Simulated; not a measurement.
Question: The mean radii <r> (bohr) of the occupied orbitals of an atom or ion are listed with their occupations. All-electron calculation, Dirac Kohn-Sham, Wu-Cohen GGA, spin-unpolarised, spherical densities, point nucleus. Program: a radial shooting solver on a logarithmic mesh with Libxc functionals.

| orbital | occ. | <r> |
|---|---|---|
| 1s1/2 | 2 | 0.01217 |
| 2s1/2 | 2 | 0.05021 |
| 2p1/2 | 2 | 0.04023 |
| 2p3/2 | 4 | 0.05148 |
| 3s1/2 | 2 | 0.1313 |
| 3p1/2 | 2 | 0.1228 |
| 3p3/2 | 4 | 0.1430 |
| 3d3/2 | 4 | 0.1227 |
| 3d5/2 | 6 | 0.1285 |
| 4s1/2 | 2 | 0.2835 |
| 4p1/2 | 2 | 0.2808 |
| 4p3/2 | 4 | 0.3194 |
| 4d3/2 | 4 | 0.3133 |
| 4d5/2 | 6 | 0.3244 |
| 4f5/2 | 6 | 0.3076 |
| 4f7/2 | 8 | 0.3129 |
| 5s1/2 | 2 | 0.5779 |
| 5p1/2 | 2 | 0.5963 |
| 5p3/2 | 4 | 0.6777 |
| 5d3/2 | 4 | 0.7432 |
| 5d5/2 | 6 | 0.7712 |
| 6s1/2 | 2 | 1.274 |
| 6p1/2 | 2 | 1.418 |
| 6p3/2 | 3 | 1.687 |
| 5f5/2 | 6 | 1.118 |
| 5f7/2 | 5 | 1.159 |
| 7s1/2 | 2 | 3.543 |
| 7p1/2 | 1 | 4.613 |

Name the element and its charge. Open shells, if any, fill j = l - 1/2 first.

Answer: Z = 99, einsteinium, charge 0: Es in [Hg] 5f11 6p5 7s2 7p1. The 1s radius gives Z: for a bare nucleus <r> = (2 gamma + 1)/(2Z) with gamma = sqrt(1 - (Z/c)^2), 0.01203 bohr for Z = 99, and screening makes it slightly larger (0.01217 here). The occupations add up to 99, and the charge is Z minus that.

Run time: the calculation behind this took 0.3 s of wall time on one thread (processor not recorded).
